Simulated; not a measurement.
Lv I, 116 electrons, occupied as [Rn] 5f14 6d10 7s2 7p3 6f1 (a chosen configuration; the ground configuration is not known). All-electron calculation, non-relativistic Kohn-Sham, LDA (Slater exchange, Perdew-Zunger correlation), spin-polarised, spherical densities, point nucleus; open shells are filled with parallel spins first (spin-orbit coupling, left out, can overturn this in heavy ions); relativity is left out, which matters for an element this heavy. Program: a radial shooting solver on a logarithmic mesh with Libxc functionals.

Local quantities along the radius. ELF = 1/(1 + alpha^2) is the electron localisation function; alpha = (tau - tau_W)/tau_unif compares the Pauli kinetic energy density with that of the uniform gas (summed over spins).

```
   r/bohr * ELF (the largest magnitude, 0.999, reaches the edge; | marks zero)
0.0005208 |                                                      *
0.0007524 |                                                      *
 0.001096 |                                                      *
 0.001583 |                                                      *
 0.002288 |                                                      *
 0.003305 |                                                      *
 0.004814 |                                                      *
 0.006956 |                                                    *
  0.01005 |                                             *
  0.01452 |                         *
  0.02115 |                   *
  0.03056 |                                  *
  0.04415 |                                  *
  0.06379 |                     *
   0.0929 |                                 *
   0.1342 |                         *
   0.1939 |                             *
   0.2802 |                                *
   0.4081 |                    *
   0.5897 |                                    *
    0.852 |                  *
    1.231 |                                     *
    1.793 |                  *
     2.59 |                                *
    3.743 |                                       *
    5.407 | *
    7.876 *
    11.38 |*
    16.44 |*
    23.75 *
     34.6 *
```

On this mesh the ELF has minima near r = 0.018, 0.064, 0.16, 0.34, 0.85, 1.8 bohr, which separate the shells, and maxima near 0.037 (0.70), 0.11 (0.63), 0.23 (0.70), 0.49 (0.69), 1.2 (0.68), 3.1 (0.76).

Self-consistent cycle (total energy in hartree, residual of the potential): 1: -44476.10373, 8e+00; 2: -44478.51446, 4e+00; 3: -44479.03452, 9e-01; 4: -44479.03888, 8e-02; 5: -44479.03952, 4e-03; 6: -44479.03953, 8e-04; 7: -44479.03953, 4e-04; 8: -44479.03953, 7e-05; 9: -44479.03953, 3e-05; 10: -44479.03953, 2e-05; 11: -44479.03953, 3e-06; 12: -44479.03953, 1e-06; 13: -44479.03953, 3e-07; 14: -44479.03953, 2e-08.

Run time: the calculation behind this took 0.45 s of wall time on one thread (processor not recorded).
